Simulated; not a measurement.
**Telling isomers of CH4BrGe apart by their spectra**

These gas-phase data were calculated for one isomer of CH4BrGe at B3LYP-D3(BJ)/def2-SVP (harmonic, unscaled wavenumbers; equilibrium rotational constants with average atomic masses):

| Property | Result |
| --- | --- |
| rotational constants | 10.8, 1.845, 1.609 GHz |
| all wavenumbers above 1500 cm⁻¹ | 3161, 3141, 3037, 2006 |
| dipole moment | 2.47 D (PBE0/def2-TZVPD) |

Candidates:

(1) `[CH3][GeH][Br]`, a doublet
(2) `[CH2][GeH2][Br]`, a doublet

Which candidate do the data belong to?

Candidate (1). 1 mode lies between 1900 and 2250 cm⁻¹, one for each Ge–H bond, while (2) has 2.

The same quantities for all candidates:

```tsv
	rotational constants (GHz)	wavenumbers above 1500 cm⁻¹	dipole (D)	E above the lowest, B3LYP-D3(BJ)/def2-SVP (kcal/mol)
(1)	10.8, 1.845, 1.609	3161, 3141, 3037, 2006	2.47	0.0
(2)	11.08, 1.857, 1.642	3251, 3133, 2156, 2146	2.38	22.4
```

Harmonic stretches to hydrogen usually lie a few per cent above observed fundamentals. Each candidate is one conformer. Open shells are spin-unrestricted. Programs: an electronic-structure code.

Time and hardware: 6 timed runs behind this (inputs of 7 atoms) took 11 s to 1.7 min of wall time each (median 28 s), on 2 threads of Arm Neoverse V1. The hosts were shared, so the times are rough. The program was a development build.
